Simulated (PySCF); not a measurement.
**Dy(CN)3 at several levels of theory**

Computed with PySCF 2.14.0 (density fitting, no spin-orbit coupling) at the geometry relaxed with PBE0:

```xyz
7
Dy(CN)3 (singlet in the valence; each metal's 4f electrons, 9 of them, lie in its core potential, out of spins and levels)
Dy    0.0000    0.0000    0.0000
C     2.3455    0.0000    0.0000
N     3.5119    0.0000    0.0000
C    -1.1727    2.0312    0.0000
N    -1.7560    3.0414    0.0000
C    -1.1727   -2.0312    0.0000
N    -1.7559   -3.0414    0.0000
```

```csv
level,basis,state,HOMO (eV),gap (eV),charge on Dy1 (e),population of f-type functions on Dy1 (polarisation alone where 4f lies in the core),dipole about the centre of mass (D),largest force component (eV/Å)
PBE0,"Dy lcecp-1-SVP with ECP55, C def2-SVP, N def2-SVP",singlet,-9.86,6.12,1.42,0.03,0.00,0.01
BP86,the same,singlet,-8.26,3.90,1.23,0.03,0.00,1.69
TPSS,the same,singlet,-8.28,4.04,1.36,0.03,0.00,1.30
```

In the lcecp rows the 4f levels are missing from HOMO and gap, and the state counts the valence alone.

Charges are Mulliken's, which hang on the basis. The relaxation used the grid (50, 194), these runs (75, 302) or, all-electron (x2c bases, spin-free X2C Hamiltonian), (99, 590).

**Question.** What does PBE0 with Dy lcecp-1-TZVP with ECP55, C def2-TZVP, N def2-TZVP give here?

**Answer.** state singlet, HOMO (eV) -9.96, gap (eV) 6.14, charge on Dy1 (e) 1.70, population of f-type functions on Dy1 (polarisation alone where 4f lies in the core) 0.03, dipole about the centre of mass (D) 0.00, largest force component (eV/Å) 0.94. Time: 18 s on 2 threads of Arm Neoverse V2, with other jobs on the host, from free ions and atoms.

In the first row's basis the gap widens with exact exchange: 3.9 to 4.0 eV for BP86, TPSS (none); 6.1 eV for PBE0 (a fixed share).

A frequency check found unstable modes (1, the lowest at -10 cm⁻¹), so the relaxed geometry is a saddle point, or these are noise. An lcecp potential fixes the number of 4f electrons, so in runs with it no electron can move into or out of that shell.
